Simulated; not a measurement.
A set of 12 reactions (substitution), with CCSD(T)/CBS values in kJ/mol:

```tsv
reaction	ΔE
`O=C[Se][GeH3]` + `C=CCO` → `C=CCOC=O` + `[GeH3][SeH]`	-34.2
`C[O][GaH][O]C` + `COCN` → `CNCOC` + `C[O][GaH][OH]`	-33.3
`[SiH3]CC1=C[Te]1` + `[OH][AlH2]` → `[AlH2][O]C[SiH3]` + `C1=C[Te]1`	107.4
`CC1OC[SiH2]1` + `[OH][GeH]([OH])[F]` → `C[O][GeH]([OH])[F]` + `C1OC[SiH2]1`	70.9
`CBO[SiH2]F` + `[NH]=[V]([NH2])([OH])[OH]` → `C[N]=[V]([NH2])([OH])[OH]` + `BO[SiH2]F`	54.1
`CC(O)(F)F` + `[OH][GeH]([OH])[Cl]` → `C[O][GeH]([OH])[Cl]` + `OC(F)F`	86.1
`OCBO[SiH3]` + `CBN` → `CBNCO` + `BO[SiH3]`	36.7
`ClC=[Se]` + NH₃ → `NC=[Se]` + HCl	-65.0
`BCCBC` + `O[SiH2][AlH2]` → `BCO[SiH2][AlH2]` + `CBC`	48.0
`C[O][Ge]([O]C)([O]C)[O]C` + `[SeH][InH2]` → `C[Se][InH2]` + `C[O][Ge]([OH])([O]C)[O]C`	-44.6
`C[O][Sn][O]C` + `[OH][In]([OH])[OH]` → `C[O][In]([OH])[OH]` + `C[O][Sn][OH]`	0.8
`CC(O)(F)F` + H₂Se → `CC(O)(F)[SeH]` + H–F	22.5
```

Calculated with an electronic-structure code (gas phase, PBE0-D4/def2-TZVP geometries, no zero-point term in ΔE). CCSD(T)/CBS adds triple-zeta CCSD(T) − MP2 to the extrapolated MP2 energy (def2 sets, frozen cores). This one scheme is used for every species. DFT in def2-TZVPP. B3LYP here is the variant with VWN-RPA as its local correlation; programs differ in this. def2 core potentials past Kr. For Ga, Ge, In, Se, Sn, Te, V outer-core shells are correlated without core-valence functions, which leaves a few kJ/mol of doubt a bond. Scalar relativity is left out up to krypton. Each species was taken in one conformer, which may not be the lowest.

(1) Give the mean, mean absolute and largest difference (level minus CCSD(T)/CBS, kJ/mol) for: PBE-D4, r2SCAN-D4, PBE0-D4, B3LYP-D4, PBE, r2SCAN, PBE0, HF/def2-TZVPP, MP2/def2-TZVPP, SCS-MP2/def2-TZVPP, CCSD/def2-TZVPP, HF/def2-QZVPP, MP2/def2-QZVPP, SCS-MP2/def2-QZVPP. (Best estimate.)

The largest T1 diagnostic in the set is 0.030, for `[NH]=[V]([NH2])([OH])[OH]` (customary mark 0.02).

CCSD(T)/CBS is a level of theory with its own doubt, and the functionals carry their triple-zeta basis error, so these figures describe this set and don't rank the functionals.

## Answers

(1) Computed: 
```csv
level,mean,mean absolute,largest
PBE-D4,-0.9,3.6,-8.8
r2SCAN-D4,0.3,4.6,15.2
PBE0-D4,-0.6,3.8,-13.8
B3LYP-D4,-2.1,6.2,-13.7
PBE,-0.9,4.6,9.6
r2SCAN,0.3,4.9,16.7
PBE0,-0.7,4.9,15.6
HF/def2-TZVPP,-4.0,15.8,46.2
MP2/def2-TZVPP,-0.5,4.8,-16.5
SCS-MP2/def2-TZVPP,-2.0,3.6,-17.7
CCSD/def2-TZVPP,-1.2,4.6,13.4
HF/def2-QZVPP,-4.1,15.9,46.0
MP2/def2-QZVPP,-0.1,5.9,-16.0
SCS-MP2/def2-QZVPP,-1.6,2.9,-16.9
```

Wall times of runs on species here (2 to 21 atoms): PBE-D4/def2-TZVPP single point (47 runs), 0.2 to 10 s each on 2 to 5 threads, plus one NVIDIA H100 GPU for 3 of the runs; r2SCAN-D4/def2-TZVPP single point (47 runs), 0.5 to 18 s each on 2 to 5 threads, plus one NVIDIA H100 GPU for 3 of the runs; MP2/def2-QZVPP single point (36 runs), 4.1 to 58 s each on 2 to 5 threads, plus one NVIDIA H100 GPU for 5 of the runs; PBE0-D4/def2-TZVP vibrational analysis (33 runs), 1.2 s to 7.5 min each on 2 to 4 threads, plus one NVIDIA H100 GPU for one of the runs. They ran on various AMD EPYC, Arm Neoverse and Intel Xeon processors (where recorded). Some hosts and some GPUs were shared, and the program was a development build.
